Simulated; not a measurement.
`C[BH][ZnH]` + ethanol → `CBOCC` + `[ZnH2]` at 600 K and 1 bar (cleavage of the B–Zn bond).

Isolated molecules relaxed with PBE0-D4/def2-TZVP; ΔE leaves out vibrations. CCSD(T)/CBS is the MP2 limit (def2-TZVPP, def2-QZVPP) plus CCSD(T) − MP2 in def2-TZVPP, frozen cores. Scalar relativity is left out up to krypton. Each species was taken in one conformer, which may not be the lowest.

```json
{"species": "`C[BH][ZnH]`", "CCSD(T)/CBS energy (Eh)": "-1844.18606", "H − E (kJ/mol)": "188.1", "S (J/(mol·K))": "373.1"}
{"species": "`CCO`", "CCSD(T)/CBS energy (Eh)": "-154.88256", "H − E (kJ/mol)": "250.6", "S (J/(mol·K))": "328.9"}
{"species": "`CBOCC`", "CCSD(T)/CBS energy (Eh)": "-219.59220", "H − E (kJ/mol)": "381.5", "S (J/(mol·K))": "440.8"}
{"species": "`[ZnH2]`", "CCSD(T)/CBS energy (Eh)": "-1779.54550", "H − E (kJ/mol)": "52.6", "S (J/(mol·K))": "230.0"}
```

H − E and S are ideal-gas, rigid-rotor, harmonic terms from PBE0-D4/def2-TZVP, for one conformer and one mirror image of each species. 1 Eh = 2625.50 kJ/mol, R = 8.31446 J/(mol·K).

By hand: ΔE, ΔH, ΔS and ΔG.

ΔE = (-219.59220) + (-1779.54550) − (-1844.18606) − (-154.88256) = -0.06908 Eh = -181.4 kJ/mol. Δ(H − E) = 381.5 + 52.6 − 188.1 − 250.6 = -4.6, so ΔH = -186.0 kJ/mol. ΔS = 440.8 + 230.0 − 373.1 − 328.9 = -31.2 J/(mol·K). ΔG = -186.0 − 600 × (-31.2)/1000 = -167.3 kJ/mol.

By hand: the equilibrium constant, and the temperature at which ΔG would vanish if ΔH and ΔS stayed fixed.

log₁₀ K = −ΔG/(RT ln 10) = 14.6. ΔG = 0 at ΔH/ΔS = 5962 K, far beyond where these terms or the molecules hold.

ΔH outweighs TΔS. A doubt of 5 kJ/mol in ΔE shifts log₁₀ K by 0.4 here. Other conformers and mirror images would add mixing entropy, several J/(mol·K) or more a flexible species. Modes under 60 cm⁻¹, often nearly free rotors, make the harmonic entropy too high. These are equilibria of isolated gas molecules and say nothing of rates. Largest T1 diagnostic: 0.016 (customary marks: 0.02 for closed shells, 0.045 for open ones).

Wall times of runs on species here (3 to 14 atoms): PBE0-D4/def2-TZVPP single point (4 runs), 0.75 to 4.7 s each; PBE0-D4/def2-TZVP relaxation (4 runs), 3.4 to 38 s each; MP2/def2-QZVPP single point (2 runs), 15 to 46 s each; PBE0-D4/def2-TZVP vibrational analysis (4 runs), 9 s to 5 min each; CCSD(T)/def2-TZVPP single point (2 runs), 30 s to 6.3 min each. They ran on 2 to 4 threads of Arm Neoverse V1 (where recorded). Some hosts were shared, and the program was a development build.
